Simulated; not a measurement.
Reactions of C3H7FGe, SMILES `C=C[CH2][GeH2][F]`.

Computed with an electronic-structure code on PBE0-D4/def2-TZVP structures; ΔE is electronic, products minus reactants. CBS: MP2 limit from def2 TZ/QZ plus the TZ coupled-cluster correction, frozen cores. This one scheme is used for every species. DFT in def2-TZVPP. For Ge outer-core shells are correlated without core-valence functions, which leaves a few kJ/mol of doubt a bond. Scalar relativity is left out up to krypton. Each species was taken in one conformer, which may not be the lowest.

| reaction | CCSD(T)/CBS(def2) (kJ/mol) |
| --- | --- |
| `C=C[CH2][GeH2][F]` + CH₃NH₂ → `C=CNC` + `[CH3][GeH2][F]` | -1 |
| `C=C[CH2][GeH2][F]` + `FBN[SiH3]` → `F[BH][GeH2][F]` + `C=CCN[SiH3]` | ? |
| `C=C[CH2][GeH2][F]` + `BN[SiH3]` → `[BH2][GeH2][F]` + `C=CCN[SiH3]` | 223 |
| `C=C[CH2][GeH2][F]` + `CC1CO1` → `C=CC1(C)CO1` + `[CH3][GeH2][F]` | ? |
| `C=C[CH2][GeH2][F]` + `C=C[Si](N)(F)OC` → `C=C[CH2][GeH]([F])[F]` + `C=C[SiH](N)OC` | 86 |
| `C=C[CH2][GeH2][F]` + NH₃ → `[NH2][GeH2][F]` + `C=CC` | ? |
| `C=C[CH2][GeH2][F]` + `CF` → `FC[CH2][GeH2][F]` + `C=C` | 0 |
| `C=C[CH2][GeH2][F]` + `[OH][AlH2]` → `C=CC[O][AlH2]` + `[F][GeH3]` | 92 |
| `C=C[CH2][GeH2][F]` + H₂S → `[F][GeH2][SH]` + `C=CC` | -55 |
| `C=C[CH2][GeH2][F]` + `BO[SiH2]C` → `BO[SiH2][GeH2][F]` + `C=CCC` | 44 |

(1) Fill in the missing values. (Best estimate.)

Largest T1 diagnostic: 0.013, for `F[BH][GeH2][F]`.

Results:

(1) The calculation gave: `C=C[CH2][GeH2][F]` + `FBN[SiH3]` → `F[BH][GeH2][F]` + `C=CCN[SiH3]`: +227.3 kJ/mol; `C=C[CH2][GeH2][F]` + `CC1CO1` → `C=CC1(C)CO1` + `[CH3][GeH2][F]`: -15.3 kJ/mol; `C=C[CH2][GeH2][F]` + NH₃ → `[NH2][GeH2][F]` + `C=CC`: -26.1 kJ/mol.

Wall-clock times of runs on species here (3 to 15 atoms): PBE0-D4/def2-TZVPP single point (28 runs), 0.25 to 21 s each on 2 to 4 threads, plus one NVIDIA H100 GPU for 3 of the runs; PBE0-D4/def2-TZVP vibrational analysis (22 runs), 2.9 s to 4.2 min each on 2 to 4 threads, plus one NVIDIA H100 GPU for one of the runs. They ran on various AMD EPYC, Arm Neoverse and Intel Xeon processors (where recorded). Some hosts and some GPUs were shared, and the program was a development build.
